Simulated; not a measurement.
The numbers below are computed, except where a source is named.
Cm71+, configuration [Ar] 3d7 (the NIST ground configuration). Code: a radial shooting solver on a logarithmic mesh with Libxc functionals. Model: scalar-relativistic Kohn-Sham, PBE, spin-polarised, spherical densities, finite nucleus; open shells are filled with parallel spins first (spin-orbit coupling, left out, can overturn this in heavy ions); Fermi nuclear charge, rms radius 5.8153 fm.

Normalised radial functions P(r) = r R(r), r in bohr:

r	3d up	3d down
0.000803	0.0001	0.0001
0.000891	0.0001	0.0001
0.0009966	0.0001	0.0001
0.001106	0.0002	0.0002
0.001227	0.0002	0.0002
0.001373	0.0003	0.0003
0.001523	0.0004	0.0004
0.001703	0.0006	0.0006
0.00189	0.0007	0.0007
0.002114	0.0010	0.0010
0.002346	0.0013	0.0013
0.002603	0.0017	0.0017
0.002911	0.0023	0.0023
0.00323	0.0030	0.0030
0.003613	0.0040	0.0040
0.004009	0.0053	0.0053
0.004485	0.0071	0.0070
0.004976	0.0092	0.0092
0.005521	0.0121	0.0121
0.006176	0.0162	0.0162
0.006853	0.0211	0.0211
0.007665	0.0282	0.0281
0.008505	0.0367	0.0367
0.009513	0.0487	0.0486
0.01056	0.0631	0.0631
0.01171	0.0816	0.0815
0.0131	0.1072	0.1072
0.01454	0.1377	0.1377
0.01626	0.1795	0.1794
0.01804	0.2285	0.2283
0.02018	0.2945	0.2943
0.02239	0.3706	0.3703
0.02484	0.4632	0.4629
0.02779	0.5842	0.5838
0.03083	0.7185	0.7180
0.03449	0.8888	0.8881
0.03827	1.0715	1.0706
0.0428	1.2940	1.2928
0.0475	1.5218	1.5202
0.0527	1.7651	1.7631
0.05895	2.0356	2.0331
0.06541	2.2832	2.2801
0.07316	2.5299	2.5263
0.08118	2.7236	2.7196
0.0908	2.8741	2.8701
0.1007	2.9426	2.9392
0.1118	2.9294	2.9268
0.125	2.8157	2.8145
0.1387	2.6190	2.6192
0.1552	2.3214	2.3231
0.1722	1.9863	1.9893
0.1926	1.5933	1.5972
0.2137	1.2298	1.2342
0.2371	0.8958	0.9001
0.2652	0.5924	0.5962
0.2943	0.3745	0.3774
0.3292	0.2088	0.2108
0.3653	0.1106	0.1118
0.4086	0.0498	0.0505
0.4533	0.0212	0.0215

3d up: eigenvalue -8850.1 eV, 0 radial nodes, <r> = 0.124 bohr, 90 % of the charge inside 0.191 bohr. 3d down: eigenvalue -8823.7 eV, 0 radial nodes, <r> = 0.125 bohr, 90 % of the charge inside 0.191 bohr.

Run time: the calculation behind this took 0.12 s of wall time on one thread (processor not recorded).
